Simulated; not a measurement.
CH2ClNSi, SMILES `N#C[SiH2]Cl`. Total charge 0; spin multiplicity 1.

| atom | x (Å) | y (Å) | z (Å) |
| --- | --- | --- | --- |
| N1 | 1.855 | 1.451 | 0.667 |
| C2 | 0.994 | 0.746 | 0.374 |
| Si3 | -0.376 | -0.406 | -0.076 |
| Cl4 | -1.551 | 0.509 | -1.462 |
| H5 | -1.153 | -0.678 | 1.147 |
| H6 | 0.231 | -1.622 | -0.649 |

**Question.** List the harmonic frequencies (cm⁻¹, unscaled) at PBE0-D4/def2-TZVP. (Estimate.)

**Answer.** The program gave: 126, 250, 355, 559, 607, 623, 719, 860, 940, 2280, 2292, 2338.

**Question.** Is this a minimum?

**Answer.** Yes, all 12 modes are real.

**Question.** Give the ideal-gas thermochemistry at 298.15 K and 1 bar (rigid rotor, harmonic oscillator; point group Cs, symmetry number 1).

**Answer.** Zero-point energy 71.5 kJ/mol; H(298) − E = 87.2 kJ/mol; entropy 307.3 J/(mol·K), of which translation 165.2, rotation 109.4, vibration 32.8; G(298) − E = -4.4 kJ/mol.

Wall times of runs on this molecule (6 atoms): PBE0-D4/def2-TZVP relaxation, 15 s; PBE0-D4/def2-TZVP vibrational analysis, 52 s. They ran on 2 threads (processor not recorded). The program was a development build.
